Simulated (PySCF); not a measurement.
PySCF input (M06-2X/def2-TZVPD):

```python
from pyscf import gto, scf, dft

mol = gto.M(
    atom='''
    Li   -1.10544332   -0.64455546   -0.93118323
    C     0.27006175    0.15746604    0.22748971
    H     0.85191820   -0.59472364    0.77579538
    H    -0.15466566    0.82698661    0.98665647
    H     0.99870689    0.75660719   -0.33384040
    ''',
    basis='def2-tzvpd',
    charge=-1,
    spin=1,
    verbose=4,
)

mf = dft.UKS(mol, xc='m062x').density_fit(auxbasis='def2-universal-jkfit')
mf.grids.level = 4
mf.conv_tol = 1e-9
mf.max_cycle = 100
mf.max_memory = 1500
mf.kernel()
if not mf.converged:
    mf = mf.newton()
    mf.kernel(mf.make_rdm1())
for _ in range(2):
    mo, _, stable, _ = mf.stability(return_status=True)
    if stable:
        break
    mf.kernel(mf.make_rdm1(mo, mf.mo_occ))
mf.analyze()
```

Output:

```
PySCF version 2.14.0

[INPUT] verbose = 4
[INPUT] num. atoms = 5
[INPUT] num. electrons = 13
[INPUT] charge = -1
[INPUT] spin (= nelec alpha-beta = 2S) = 1
[INPUT] symmetry False subgroup None
[INPUT] Mole.unit = angstrom
[INPUT] Symbol           X                Y                Z      unit          X                Y                Z       unit  Magmom
[INPUT]  1 Li    -1.105443320000  -0.644555460000  -0.931183230000 AA   -2.088985121030  -1.218033291493  -1.759681276488 Bohr   0.0
[INPUT]  2 C      0.270061750000   0.157466040000   0.227489710000 AA    0.510342744221   0.297567689520   0.429893248057 Bohr   0.0
[INPUT]  3 H      0.851918200000  -0.594723640000   0.775795380000 AA    1.609892078532  -1.123864799404   1.466040796903 Bohr   0.0
[INPUT]  4 H     -0.154665660000   0.826986610000   0.986656470000 AA   -0.292275738275   1.562778201582   1.864510507330 Bohr   0.0
[INPUT]  5 H      0.998706890000   0.756607190000  -0.333840400000 AA    1.887282500816   1.429780372977  -0.630866925315 Bohr   0.0

nuclear repulsion = 16.2525288393779
number of shells = 37
number of NR pGTOs = 108
number of NR cGTOs = 81
basis = def2-tzvpd
ecp = {}

******** <class 'pyscf.df.df_jk.DFUKS'> ********
method = DFUKS
initial guess = minao
damping factor = 0
level_shift factor = 0
DIIS = <class 'pyscf.scf.diis.CDIIS'>
diis_start_cycle = 1
diis_space = 8
diis_damp = 0
SCF conv_tol = 1e-09
SCF conv_tol_grad = None
SCF max_cycles = 100
direct_scf = False
number electrons alpha = 7  beta = 6
XC library pyscf.dft.libxc version 7.1.2
    S. Lehtola, C. Steigemann, M. J. T. Oliveira, and M. A. L. Marques,  SoftwareX 7, 1–5 (2018)
XC functionals = m062x
    Y. Zhao and D. G. Truhlar,  Theor. Chem. Acc. 120, 215 (2008)
    Y. Zhao and D. G. Truhlar,  Theor. Chem. Acc. 120, 215 (2008)
radial grids:
    Treutler-Ahlrichs [JCP 102, 346 (1995); DOI:10.1063/1.469408] (M4) radial grids

becke partition: Becke, JCP 88, 2547 (1988); DOI:10.1063/1.454033
pruning grids: <function nwchem_prune>
grids dens level: 4
symmetrized grids: False
atomic radii adjust function: <function treutler_atomic_radii_adjust>
small_rho_cutoff = 0
Set gradient conv threshold to 3.16228e-05
tot grids = 103224
******** <class 'pyscf.df.df.DF'> ********
auxbasis = def2-universal-jkfit
init E= -47.2203666355595
  alpha nocc = 7  HOMO = -0.073873613283137  LUMO = -0.00109092529736469
  beta  nocc = 6  HOMO = -0.298987909884989  LUMO = -0.0738736132831406

WARN: HOMO -0.073873613283137 >= LUMO -0.0738736132831406
[...]
macro= 24  E= -47.387486319257  delta_E= -1.84031e-12  |g|= 6.06324e-06  1 KF 2 JK
Canonicalize SCF orbitals
macro X = 25  E=-47.387486319257  |g|= 6.06324e-06  total 50 KF 217 JK
converged SCF energy = -47.387486319257  <S^2> = 0.75224611  2S+1 = 2.0022448
uhf_internal: lowest eigs of H = [0.06957793 0.07022121 0.09317434]
<class 'pyscf.soscf.newton_ah.SecondOrderDFUKS'> wavefunction is stable in the internal stability analysis
**** SCF Summaries ****
Total Energy =                         -47.387486319256965
Nuclear Repulsion Energy =              16.252528839377860
One-electron Energy =                  -97.268013962572326
Two-electron Energy =                   33.627998803937501
Two-electron Coulomb Energy =           42.143373805746421
DFT Exchange-Correlation Energy =       -8.515375001808922
[...]
**** MO energy ****
                             alpha | beta                alpha | beta
MO #1   energy= -10.2911435906847  | -10.2901987965144  occ= 1 | 1
MO #2   energy= -1.94427672766647  | -1.94390988319139  occ= 1 | 1
MO #3   energy= -0.543672091843617 | -0.541530584063421 occ= 1 | 1
MO #4   energy= -0.240705105364984 | -0.23983342716816  occ= 1 | 1
MO #5   energy= -0.240704311100376 | -0.239832663262636 occ= 1 | 1
MO #6   energy= -0.0868782068061717 | -0.0802815536596201 occ= 1 | 1
MO #7   energy= 0.0337233865581777 | 0.0543290099244318 occ= 1 | 0
MO #8   energy= 0.125874251512074  | 0.122778463753223  occ= 0 | 0
MO #9   energy= 0.125889059002576  | 0.122789794178616  occ= 0 | 0
MO #10  energy= 0.129398961584894  | 0.130793654635215  occ= 0 | 0
MO #11  energy= 0.21827861459592   | 0.19736081067281   occ= 0 | 0
MO #12  energy= 0.224236143012592  | 0.197457430581343  occ= 0 | 0
MO #13  energy= 0.224250927034409  | 0.202423772808305  occ= 0 | 0
MO #14  energy= 0.225263906878148  | 0.258790646398759  occ= 0 | 0
MO #15  energy= 0.266611834552989  | 0.258809830808234  occ= 0 | 0
MO #16  energy= 0.266614929894402  | 0.268312855780895  occ= 0 | 0
MO #17  energy= 0.307715412390287  | 0.301221841248308  occ= 0 | 0
MO #18  energy= 0.313506824846723  | 0.301282324683256  occ= 0 | 0
MO #19  energy= 0.313518697678369  | 0.301464487184374  occ= 0 | 0
MO #20  energy= 0.339244025588833  | 0.329131911699445  occ= 0 | 0
MO #21  energy= 0.402159139475445  | 0.367798871858802  occ= 0 | 0
MO #22  energy= 0.402162545540005  | 0.367801564489833  occ= 0 | 0
MO #23  energy= 0.447399410565115  | 0.420803033519235  occ= 0 | 0
MO #24  energy= 0.448895166992547  | 0.44539330447603   occ= 0 | 0
MO #25  energy= 0.448905431134367  | 0.445396333660034  occ= 0 | 0
MO #26  energy= 0.462053154730827  | 0.44980708823591   occ= 0 | 0
MO #27  energy= 0.46207702513108   | 0.449814708936324  occ= 0 | 0
MO #28  energy= 0.467700580978882  | 0.454008643584744  occ= 0 | 0
MO #29  energy= 0.473032624978012  | 0.475810491167523  occ= 0 | 0
MO #30  energy= 0.501992757132291  | 0.48636915131655   occ= 0 | 0
MO #31  energy= 0.501998322671388  | 0.487906964244837  occ= 0 | 0
MO #32  energy= 0.513665497078674  | 0.487913059147998  occ= 0 | 0
MO #33  energy= 0.678823733166581  | 0.664408418902093  occ= 0 | 0
MO #34  energy= 0.678832302523741  | 0.673250857268637  occ= 0 | 0
MO #35  energy= 0.688464376950972  | 0.673254561343399  occ= 0 | 0
MO #36  energy= 0.729935580105353  | 0.72511107724779   occ= 0 | 0
MO #37  energy= 0.838893918615097  | 0.821707321876813  occ= 0 | 0
MO #38  energy= 0.838899665316763  | 0.821711200574788  occ= 0 | 0
MO #39  energy= 0.8994705744541    | 0.884990831812772  occ= 0 | 0
MO #40  energy= 0.93096428734994   | 0.931224854210852  occ= 0 | 0
MO #41  energy= 0.930968611474184  | 0.931228643820768  occ= 0 | 0
MO #42  energy= 0.949441321428653  | 0.946198127518604  occ= 0 | 0
MO #43  energy= 1.08270814199985   | 1.08008475404693   occ= 0 | 0
MO #44  energy= 1.08271207605948   | 1.08008913287091   occ= 0 | 0
MO #45  energy= 1.22671267286123   | 1.21875542323198   occ= 0 | 0
MO #46  energy= 1.28148222414763   | 1.27944597042706   occ= 0 | 0
MO #47  energy= 1.28148542350615   | 1.27945096752692   occ= 0 | 0
MO #48  energy= 1.73855293684391   | 1.74230877009303   occ= 0 | 0
MO #49  energy= 1.86814044120646   | 1.86776005439096   occ= 0 | 0
MO #50  energy= 1.9045607938045    | 1.90349568598428   occ= 0 | 0
MO #51  energy= 1.90456364599009   | 1.9034972779671    occ= 0 | 0
MO #52  energy= 1.94611344897538   | 1.94216633994492   occ= 0 | 0
MO #53  energy= 2.05146480361855   | 2.04093290407811   occ= 0 | 0
MO #54  energy= 2.07801564050313   | 2.07825407975984   occ= 0 | 0
MO #55  energy= 2.07802615883201   | 2.07826177930854   occ= 0 | 0
MO #56  energy= 2.36077084398246   | 2.36118235651722   occ= 0 | 0
MO #57  energy= 2.41152135187773   | 2.41242325830326   occ= 0 | 0
MO #58  energy= 2.41153438069521   | 2.41243502388599   occ= 0 | 0
MO #59  energy= 2.46326675211916   | 2.46280736467419   occ= 0 | 0
MO #60  energy= 2.69269466674884   | 2.69342420160524   occ= 0 | 0
MO #61  energy= 2.69271483058583   | 2.69344297075976   occ= 0 | 0
MO #62  energy= 2.85079064415371   | 2.84983450756753   occ= 0 | 0
MO #63  energy= 2.85080216956349   | 2.84984653178947   occ= 0 | 0
MO #64  energy= 3.12989225761767   | 3.13102806025673   occ= 0 | 0
MO #65  energy= 3.23942430440765   | 3.2367766118012    occ= 0 | 0
MO #66  energy= 3.35471169219549   | 3.35748994159327   occ= 0 | 0
MO #67  energy= 3.35473237726758   | 3.35750777502951   occ= 0 | 0
MO #68  energy= 3.399503051013     | 3.40094232900232   occ= 0 | 0
MO #69  energy= 3.39953448498376   | 3.40096648502062   occ= 0 | 0
MO #70  energy= 3.51583075964816   | 3.51720737183167   occ= 0 | 0
MO #71  energy= 3.64508848109705   | 3.64795059530943   occ= 0 | 0
MO #72  energy= 3.79305500776063   | 3.79488758168899   occ= 0 | 0
MO #73  energy= 3.79309746515924   | 3.79492382995153   occ= 0 | 0
MO #74  energy= 4.49593463223729   | 4.49728690766556   occ= 0 | 0
MO #75  energy= 4.4959944197852    | 4.4973429153823    occ= 0 | 0
MO #76  energy= 4.60777970434189   | 4.60892850978135   occ= 0 | 0
MO #77  energy= 6.18791521621245   | 6.18372776540381   occ= 0 | 0
MO #78  energy= 6.18791777357515   | 6.18372997944121   occ= 0 | 0
MO #79  energy= 6.34296443129003   | 6.332479851306     occ= 0 | 0
MO #80  energy= 14.3879956834969   | 14.3869790407923   occ= 0 | 0
MO #81  energy= 22.4757154684294   | 22.4763243161093   occ= 0 | 0

To work with the spin densities directly, `use mulliken_meta_spin()` only printing them here.

 ** Mulliken spin pop alpha/beta on meta-lowdin orthogonal AOs **
 ** Mulliken Spin Density (per AO)  **
spin_pop of  0 Li 1s        0.00029
spin_pop of  0 Li 2s        0.60814
spin_pop of  0 Li 3s        0.02179
spin_pop of  0 Li 4s        0.02533
spin_pop of  0 Li 5s        0.00009
spin_pop of  0 Li 2px       0.06033
spin_pop of  0 Li 2py       0.02046
spin_pop of  0 Li 2pz       0.04278
spin_pop of  0 Li 3px       0.01468
spin_pop of  0 Li 3py       0.00498
spin_pop of  0 Li 3pz       0.01041
spin_pop of  0 Li 4px       0.01252
spin_pop of  0 Li 4py       0.00426
spin_pop of  0 Li 4pz       0.00888
spin_pop of  0 Li 5px       0.00342
spin_pop of  0 Li 5py       0.00116
spin_pop of  0 Li 5pz       0.00242
spin_pop of  1 C 1s        0.00000
[...]
```

This state (charge -1, doublet) is run at the relaxed geometry of the species with charge 0 and multiplicity 1.
